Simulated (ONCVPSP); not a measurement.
# Before and after: ONCV potential for curium (Cm)

```json
{"Element": "Cm", "Generator": "ONCVPSP 4.0.1", "Type": "optimised norm-conserving Vanderbilt (ONCV)", "Functional": "PBE", "Relativity": "scalar-relativistic", "Frozen core": "[Xe] 4f14 5d10", "Valence charge": "18", "Reference configuration": "5f7 6s2 6p6 6d1 7s1.5 7p0.5", "Partial waves": "6s+7s: rc 2.55 bohr, ncon 4, nbas 8, qcut 3.7 1/bohr, 3 projectors, debl 0.8 Ha; 6p+7p: rc 2.40 bohr, ncon 4, nbas 9, qcut 5.1 1/bohr, 3 projectors, debl 0.4 Ha; 6d: rc 4.00 bohr, ncon 4, nbas 8, qcut 4.4 1/bohr, 2 projectors, debl 2.2 Ha; 5f: rc 1.10 bohr, ncon 4, nbas 9, qcut 9 1/bohr, 1 projector", "Local potential": "polynomial inside 1.05 bohr (lpopt 4, dvloc0 3 Ha)", "Core correction": "Teter function, fcfact 2, rcfact 1.75"}
```

Change: local potential polynomial inside 1.05 bohr (lpopt 4, dvloc0 0.5 Ha).

Cutoffs: the cutoffs (Ha) at which the residual kinetic energy of the hardest occupied pseudo-wave falls to 1 and 0.1 mHa per electron; they do not see the model core or the augmentation charge, which bear on the density cutoff. Errors are all-electron minus pseudo energies relative to the spin-unpolarised reference configuration.

Predict the effect on cutoff, ghosts and configuration errors.

The potential gets neither clearly harder nor softer (269 Ha and 306 Ha → 269 Ha and 306 Ha); a bound ghost appears in s, which as a rule spoils a file; the lowest positive-energy flag moves from s at 10.0 eV to p at 101.2 eV; the errors of the 4 common tests hardly move. In the separable form a ghost depends on how the local part lies against the semilocal potential of the channel, so the choice of the local part can create or remove one.

```csv
quantity,base,changed
"cutoff, loose",269 Ha,269 Ha
"cutoff, tight",306 Ha,306 Ha
bound ghosts,none,s
GHOST(+) flags under 300 eV,"s at 10.0 eV, p at 128.3 eV",p at 101.2 eV
"error for 5f7 6s2 6p6 6d1 7s2 7p0, meV [ΔE -1.74 eV]",+0.3,+0.3
"error for 5f7 6s2 6p6 6d1 7s1 7p0, meV [ΔE 5.40 eV]",-4.1,-4.1
"error for 5f7 6s2 6p6 6d1 7s0 7p0, meV [ΔE 18.23 eV]",-24,-24
"error for 5f8 6s2 6p6 6d1 7s0 7p0, meV [ΔE 3.84 eV]",-30,-30
s: phases at 2.59 bohr within 0.05 rad from the reference energy up to (Ha; the scan ends near 5),4.1,4.2
p: phases at 2.43 bohr within 0.05 rad from the reference energy up to (Ha; the scan ends near 5),4.7,3.7
d: phases at 4.06 bohr within 0.05 rad from the reference energy up to (Ha; the scan ends near 5),4.4,4.5
f: phases at 1.12 bohr within 0.05 rad from the reference energy up to (Ha; the scan ends near 5),to the end of the scan,to the end of the scan
"rms error of d²Exc/dni dnj with the model core, mHa",1.74,1.74
```

 A true bound ghost makes a file unfit for plane-wave use even where its test errors are small: the radial tests pick states by their node count and pass the ghost by.

Time and hardware: of two timed runs behind this, the shorter took 9.7 s of wall time and the longer 10 s, on one thread (processor not recorded).
